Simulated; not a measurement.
Species: Sc XV. Configuration: [He] 2s2 2p3. All-electron calculation, scalar-relativistic Kohn-Sham, r2SCAN, spin-polarised, spherical densities, finite nucleus; open shells are filled with parallel spins first; meta-GGA in the generalised Kohn-Sham scheme; Fermi nuclear charge, rms radius 3.5459 fm. Program: a radial shooting solver on a logarithmic mesh with Libxc functionals.

Radial electron density D(r) = 4 pi r^2 rho(r):

r (bohr)  D(r) (e/bohr)   spin D(r)
0.004274          1.270   -0.000164
0.005179          1.787   -0.000157
0.006326          2.528  -0.0000568
0.007665          3.493    0.000257
0.009287          4.769     0.00105
0.01134           6.495     0.00298
0.01374           8.582     0.00705
0.01665           11.10      0.0155
0.02034           14.12      0.0336
0.02465           17.23      0.0681
0.0301            20.37       0.138
0.03648           22.83       0.263
0.0442            24.24       0.486
0.05398           24.12       0.888
0.06541           22.35        1.52
0.07925           19.33        2.49
0.0968            15.89        3.93
0.1173            13.58        5.71
0.1421            13.16        7.68
0.1736            14.62        9.48
0.2103            16.45        10.4
0.2548            16.84        9.90
0.3113            14.52        7.94
0.3771            10.19        5.26
0.457             5.582        2.76
0.5582            2.178        1.04
0.6763           0.6151       0.287
0.8195           0.1138      0.0526
1.001           0.01145     0.00530

D(r) has 2 maxima, at r = 0.0483, 0.239 bohr, and minima at 0.134 bohr, inside which lie 2.24 electrons.

Cost: the calculation behind this needed 0.07 s of wall time on one thread (processor not recorded).
